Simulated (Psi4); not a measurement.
Here is a job for Psi4.
```
memory 2 GB

molecule mol {
0 1
  B     0.018083   -0.019782   -0.037610
  Br   -1.507311   -1.111182   -0.137553
  Br    0.019712    1.666704   -0.864490
  Br    1.485016   -0.552696    1.007416
}

set basis def2-qzvp
set reference rks

energy('b3lyp')
print_variables()
```

**Question.** What does this run give for the dipole moment, number of basis functions, nuclear repulsion energy, total energy?

**Answer.** 
```json
{
 "dipole_moment": "0.01 D",
 "number_of_basis_functions": "282",
 "nuclear_repulsion_energy": "745.8805 Eh",
 "total_energy": "-7747.671942 Ha"
}
```
